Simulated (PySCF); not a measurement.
## 29Si chemical shifts

Single conformer, isolated molecule, non-relativistic Hamiltonian, equivalent nuclei averaged. PBE0/pcSseg-1 with gauge-including orbitals; structure optimised with GFN2-xTB; PySCF 2.14.0 with density-fitted response routines.

Shieldings were converted by a linear fit to measured shifts: 29Si: δ = 279.94 − 0.822σ (rms 8.9 ppm, 72 shifts, 25.8 ppm with the 6 outliers that the fit left out vs TMS, solution or neat liquid). Occasional misses reach two or three times the rms, and more in compound classes unlike the fitted ones.

Q: Give the 29Si shifts of `C[S@](=O)CO[SiH2]C#C[SiH3]`, `CN(C)[SiH](C)N(C)C`, `O=S1(=O)C=C([SiH2][SiH3])CC1`, `C=C[Si@](O)(C=O)[SiH2]SC`, `CS[Si@@H]1CC[Si@@H](C=O)O1`, `C=C/C(=C/F)[SiH2][SiH2][SiH2][SiH3]`, `CS[Si@@H]1CC[Si@H](C=O)O1`.

A: 
```tsv
compound	environment	δ (ppm)
[CH3:1][S@:2](=[O:3])[CH2:4][O:5][SiH2:6][C:7]#[C:8][SiH3:9]	Si6: silicon bonded to C, O, 2 H	-48.6
[CH3:1][S@:2](=[O:3])[CH2:4][O:5][SiH2:6][C:7]#[C:8][SiH3:9]	Si9: silicon bonded to C, 3 H	-88.2
CN(C)[SiH](C)N(C)C	silicon bonded to C, 2 N, H	-16.7
[O:1]=[S:2]1(=[O:3])[CH:4]=[C:5]([SiH2:6][SiH3:7])[CH2:8][CH2:9]1	Si6: silicon bonded to C, Si, 2 H	-68.4
[O:1]=[S:2]1(=[O:3])[CH:4]=[C:5]([SiH2:6][SiH3:7])[CH2:8][CH2:9]1	Si7: silicon bonded to Si, 3 H	-103.1
[CH2:1]=[CH:2][Si@:3]([OH:4])([CH:5]=[O:6])[SiH2:7][S:8][CH3:9]	Si3: silicon bonded to 2 C, O, Si	-28.9
[CH2:1]=[CH:2][Si@:3]([OH:4])([CH:5]=[O:6])[SiH2:7][S:8][CH3:9]	Si7: silicon bonded to S, Si, 2 H	-49.7
[CH3:1][S:2][Si@@H:3]1[CH2:4][CH2:5][Si@@H:6]([CH:7]=[O:8])[O:9]1	Si3: silicon bonded to C, O, S, H, in a 5-membered ring	13.9
[CH3:1][S:2][Si@@H:3]1[CH2:4][CH2:5][Si@@H:6]([CH:7]=[O:8])[O:9]1	Si6: silicon bonded to 2 C, O, H, in a 5-membered ring	-25.3
[CH2:1]=[CH:2]/[C:3](=[CH:4]/[F:5])[SiH2:6][SiH2:7][SiH2:8][SiH3:9]	Si6: silicon bonded to C, Si, 2 H	-79.8
[CH2:1]=[CH:2]/[C:3](=[CH:4]/[F:5])[SiH2:6][SiH2:7][SiH2:8][SiH3:9]	Si9: silicon bonded to Si, 3 H	-102.3
[CH2:1]=[CH:2]/[C:3](=[CH:4]/[F:5])[SiH2:6][SiH2:7][SiH2:8][SiH3:9]	Si7: silicon bonded to 2 Si, 2 H	-110.1
[CH2:1]=[CH:2]/[C:3](=[CH:4]/[F:5])[SiH2:6][SiH2:7][SiH2:8][SiH3:9]	Si8: silicon bonded to 2 Si, 2 H	-111.3
[CH3:1][S:2][Si@@H:3]1[CH2:4][CH2:5][Si@H:6]([CH:7]=[O:8])[O:9]1	Si3: silicon bonded to C, O, S, H, in a 5-membered ring	12.4
[CH3:1][S:2][Si@@H:3]1[CH2:4][CH2:5][Si@H:6]([CH:7]=[O:8])[O:9]1	Si6: silicon bonded to 2 C, O, H, in a 5-membered ring	-21.9
```

Q: Order these by 29Si shift, lowest first.
A. C=CO[SiH2]C=O
B. N[Si@H]1C=CCO1
C. CN(C)[SiH](C)N(C)C

A: A (-53.4 ppm, silicon bonded to C, O, 2 H), C (-16.7 ppm, silicon bonded to C, 2 N, H), B (-5.7 ppm, silicon bonded to C, N, O, H, in a 5-membered ring).

Run times: 10 timed runs behind this (PBE0/pcSseg-1 NMR shielding; inputs of 12 to 24 atoms) took 19 s to 2.4 min of wall time each (median 98 s), on one thread of various Arm Neoverse processors. The hosts were shared with other jobs, which can slow a run.
